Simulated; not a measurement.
`CBP` + `C#C[SiH2][GeH3]` → `C#C[SiH2]P` + `C[BH][GeH3]`  (redistribution)

Calculated with an electronic-structure code (gas phase, PBE0-D4/def2-TZVP geometries, no zero-point term in ΔE). CBS: MP2 limit from def2 TZ/QZ plus the TZ coupled-cluster correction, frozen cores. DFT in def2-TZVPP. For Ge outer-core shells are correlated without core-valence functions, which leaves a few kJ/mol of doubt a bond. Scalar relativity is left out up to krypton. One conformer a species, not always the lowest.

`CBP`:

Z-matrix (Å, degrees):
```
C
B 1 1.557
H 1 1.099 2 107.6
H 1 1.096 2 111.1 3 114.2
H 1 1.091 2 115.8 3 -120.8
P 2 1.878 1 123.4 3 122.1
H 2 1.199 1 119.8 3 -65.0
H 6 1.412 2 102.8 1 -143.4
H 6 1.413 2 102.8 1 -40.8
```

`C#C[SiH2][GeH3]`:

Cartesian coordinates in Å:
```
C -0.605 0.635 -2.590
C -0.252 0.783 -1.445
Si 0.269 0.939 0.294
Ge 0.138 -1.199 1.332
H -0.915 0.510 -3.602
H 1.662 1.454 0.337
H -0.624 1.907 0.982
H -1.303 -1.730 1.273
H 1.062 -2.195 0.614
H 0.568 -1.104 2.806
```

`C#C[SiH2]P`:

```xyz
9

C    -1.141   -1.775   -1.416
C    -0.439   -0.894   -0.987
Si    0.595    0.437   -0.292
P    -0.463    1.256    1.521
H    -1.760   -2.554   -1.801
H     0.723    1.528   -1.290
H     1.942   -0.115    0.002
H    -0.136    0.127    2.320
H     0.679    1.991    1.942
```

`C[BH][GeH3]`:

```xyz
10

C    -0.897    0.059   -1.320
B    -0.570   -0.444    0.107
Ge    1.066    0.197    1.194
H    -1.958    0.033   -1.581
H    -0.419   -0.701   -1.965
H    -0.459    1.017   -1.606
H    -1.262   -1.287    0.605
H     0.582    0.974    2.437
H     2.006    1.134    0.410
H     1.910   -0.982    1.719
```

| level | ΔE (kcal/mol) |
| --- | --- |
| BLYP | 8.9 |
| r2SCANh | 9.0 |

Q: What does CCSD(T)/CBS give? (An estimate is asked.)

A: The calculation gave: +7.8 kcal/mol. The listed levels differ from it by 1.1, 1.2 kcal/mol.

Largest T1 diagnostic among the species: 0.015.

At CCSD(T), def2-SVP lies +2.0 kcal/mol from the extrapolated value and def2-TZVPP +0.3 kcal/mol. Leaving LDA and LC-ωPBE aside and taking each functional with its dispersion term where it has one, the values, not all of them listed here, spread over 1.3 kcal/mol, from ωB97M-V to PBE-D4.

CCSD(T)/CBS has its own doubt, a few kJ/mol and more with outer-core shells, so smaller differences from it don't rank the levels.

Wall-clock times of runs on species here (9 to 10 atoms): LC-wPBE/def2-TZVPP single point (3 runs), 2.1 to 3.5 s each; CCSD(T)/def2-SVP single point (4 runs), 1.4 to 6 s each; PBE0-D4/def2-TZVPP single point (4 runs), 2.2 to 4.7 s each; wB97M-V/def2-TZVPP single point (4 runs), 6.5 to 18 s each; PBE0-D4/def2-TZVP relaxation (4 runs), 19 to 51 s each; PBE0-D4/def2-TZVP vibrational analysis (4 runs), 62 s to 2.7 min each. They ran on 2 to 4 threads of various Arm Neoverse and Intel Xeon processors (where recorded). Some hosts were shared, and the program was a development build.
